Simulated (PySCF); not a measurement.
Species: C8H6F (doublet state).
SMILES with atom numbers: `[F:1][C:2]1=[CH:3][C@@H:4]2[C:5]3[CH:6]=[CH:7][C@H:8]1[C@H:9]23` (hydrogens: H10 on C3; H11 on C4; H12 on C6; H13 on C7; H14 on C8; H15 on C9)

Cartesian coordinates in Å at the GFN2-xTB level; atoms count from 1:
```xyz
15
C8H6F angstrom
F      0.493    2.581   -0.112
C      0.587    1.252    0.042
C      1.414    0.440   -0.619
C      1.186   -0.943   -0.175
C     -0.224   -1.468   -0.313
C     -1.336   -0.732   -0.845
C     -1.543    0.369   -0.097
C     -0.425    0.530    0.911
C      0.196   -0.867    0.976
H      2.138    0.731   -1.357
H      2.003   -1.648   -0.175
H     -1.896   -1.027   -1.713
H     -2.258    1.149   -0.291
H     -0.679    1.032    1.841
H      0.340   -1.390    1.906
```

The hyperfine couplings belong to this conformer and change with its torsions.

Level of theory: UKS B3LYP, pcH-1 on C F H, non-relativistic, mean-field spin-orbit, GIAO (PySCF 2.14.0). One conformer (not necessarily the lowest) at the GFN2-xTB geometry, without solvent, vibrations or thermal averaging. Couplings are sensitive to structure, and on GFN2-xTB geometries they can be far from those on DFT ones. No stability test was run, so a lower SCF solution isn't excluded.

Principal values of hyperfine tensors in MHz (contact and dipolar terms together), for some of the nuclei:

```csv
atom,isotope,A1,A2,A3
C5,13C,289.29,293.62,487.35
H15,1H,50.24,51.82,64.78
C2,13C,42.83,44.05,55.60
H11,1H,32.04,34.36,48.51
C7,13C,21.46,24.12,58.48
H12,1H,16.17,18.49,30.15
C9,13C,-23.53,-20.73,-12.54
C8,13C,12.30,14.00,21.35
```

(1) Give the isotropic coupling of each nucleus in MHz and in mT (g = 2.0028), and the anisotropic part.

(2) What spin density at the nucleus of H12 lies behind its contact coupling (g_N = 5.58569)?

(3) F1 (19F, g_N = 5.25774) isn't in the table. Its spin density at the nucleus is 0.009422 bohr⁻³. What is its contact coupling?

(4) Name the largest traceless tensor T of the table and describe it.

(5) What first-order splitting does C5 cause when the field lies along A1, A2 or A3 of its tensor (g taken as isotropic, no quadrupole term)?

Results:

(1) a_iso is a third of the trace, T = A − a_iso, and a(mT) = a(MHz)/(g × 13.996).

```csv
atom,a_iso (MHz),a_iso (mT),T1,T2,T3
C5,356.75,12.727,-67.47,-63.13,130.60
H15,55.61,1.984,-5.38,-3.79,9.17
C2,47.49,1.694,-4.66,-3.44,8.10
H11,38.30,1.366,-6.26,-3.95,10.21
C7,34.69,1.237,-13.22,-10.57,23.80
H12,21.61,0.771,-5.43,-3.11,8.54
C9,-18.93,-0.675,-4.60,-1.80,6.40
C8,15.88,0.567,-3.58,-1.89,5.47
```

(2) a_FC = 800.24 MHz bohr³ × g_N × ρ(0)/(2S). With a_FC = 21.61 MHz and 2S = 1, ρ(0) = 0.004834 bohr⁻³. In magnitude that is 1.5 % of the 1/π = 0.318 of a free hydrogen atom.

(3) By the same relation, a_FC = 39.6 MHz. Its full tensor has the principal values 15.38, 16.65, 86.90 MHz.

(4) C5: -67.5, -63.1, 130.6 MHz, nearly axial, close to the ratio −1:−1:+2, the form that spin in one p orbital centred on that nucleus gives.

(5) 2 lines (I = 1/2), spaced by |A_i|/(g × 13.996): 10.32, 10.47, 17.39 mT along the axes of A1, A2 and A3.

The PySCF run behind this (15 atoms in its input) needed 2.9 min (wall time) on one thread of Intel Xeon at 2.5 GHz, with a peak memory of 1 GiB. The host was shared with other jobs, which can slow a run.
